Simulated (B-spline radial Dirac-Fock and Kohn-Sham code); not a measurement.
**Two-hole binding energies of Po³⁺**

System: the Po³⁺ ion in the configuration 1s2 2s2 2p6 3s2 3p6 3d10 4s2 4p6 4d10 4f14 5s2 5p6 5d10 6s2 6p1.

The run's input, task.json:

```json
{"items": [{
  "Z": 84,
  "q": 3,
  "cfg": [[1, 0, 2], [2, 0, 2], [2, 1, 6], [3, 0, 2], [3, 1, 6], [3, 2, 10], [4, 0, 2], [4, 1, 6], [4, 2, 10], [4, 3, 14], [5, 0, 2], [5, 1, 6], [5, 2, 10], [6, 0, 2], [6, 1, 1]],
  "A": 209,
  "rrms": 5.5628,
  "do": ["binding", "quiet", "double"]
}]}
```

Command: `python xray_run.py task.json out`

The computed values come from a radial atomic solver: multi-electron Dirac-Fock with separately optimised hole states, Breit and Lamb-shift corrections added in first order. U is the two-hole binding energy less the two single-hole energies, the effective repulsion of the holes after relaxation. Each two-hole energy is an average over J within one jj subconfiguration.

```csv
holes,E(a) (eV),E(b) (eV),E(ab) (eV),U (eV)
1s⁻¹ 2p1/2⁻¹,93133.9,16277.0,109929.8,518.8
1s⁻¹ 3p3/2⁻¹,93133.9,3337.5,96599.7,128.4
1s⁻¹ 3d3/2⁻¹,93133.9,2834.2,96092.3,124.2
2s⁻¹ 2p3/2⁻¹,16973.3,13848.9,31059.9,237.7
2p3/2⁻²,13848.9,13848.9,27974.1,276.3
2p1/2⁻¹ 3s⁻¹,16277.0,4200.3,20589.7,112.4
2p1/2⁻¹ 3d5/2⁻¹,16277.0,2719.7,?,?
2p3/2⁻¹ 3s⁻¹,13848.9,4200.3,18158.0,108.8
3p3/2⁻²,3337.5,3337.5,6750.2,75.2
3d5/2⁻²,2719.7,2719.7,5527.0,87.5
4f5/2⁻²,222.0,222.0,478.3,34.3
4f7/2⁻²,216.3,216.3,466.8,34.3
5p3/2⁻²,144.9,144.9,309.4,19.6
5d3/2⁻¹ 5d5/2⁻¹,71.60,68.15,156.9,17.2
```

Question: Give the missing two-hole energy and U.

Answer: E(ab) = 19114.9 eV and U = 118.1 eV.

Run: 95 s of CPU time on 1 thread of Intel(R) Xeon(R) Platinum 8259CL CPU @ 2.50GHz (shared host), peak memory 0.67 GiB.
